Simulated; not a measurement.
`O[SiH2][SiH2][SnH3]`. The species carries charge 0 and has multiplicity 1. Sn: def2 effective core potential.

```xyz
12

O     1.230    0.381    1.988
Si   -0.408    0.247    1.824
Si   -1.023    0.694   -0.394
Sn    0.582   -0.685   -1.846
H     1.775   -0.082    1.347
H    -0.989    1.208    2.794
H    -0.888   -1.125    2.161
H    -0.850    2.133   -0.735
H    -2.428    0.298   -0.684
H    -0.014   -2.257   -2.138
H     2.056   -0.865   -0.980
H     0.958    0.051   -3.338
```

Q: What are the harmonic wavenumbers in cm⁻¹ at PBE0-D4/def2-TZVP (finite differences of forces, unscaled)? (Best estimate.)

A: Computed: 44, 64, 73, 181, 266, 297, 318, 357, 423, 432, 517, 630, 644, 698, 726, 735, 739, 827, 873, 908, 918, 951, 1891, 1941, 1945, 2184, 2205, 2219, 2236, 3893.

Q: Is this a minimum?

A: Yes, all 30 modes are real.

Q: Give the ideal-gas thermochemistry at 298.15 K and 1 bar (rigid rotor, harmonic oscillator; point group C1, symmetry number 1).

A: Zero-point energy 180.2 kJ/mol; H(298) − E = 207.0 kJ/mol; entropy 406.6 J/(mol·K), of which translation 174.9, rotation 121.7, vibration 110.0; G(298) − E = 85.8 kJ/mol. Modes under 100 cm⁻¹ are hindered rotations or soft bends, so the harmonic entropy is rough.

Wall times of runs on this molecule (12 atoms): PBE0-D4/def2-TZVP relaxation, 17 s; PBE0-D4/def2-TZVP vibrational analysis, 1.8 min. They ran on 4 threads of Intel Xeon 6975P-C. The hosts were shared, and the program was a development build.
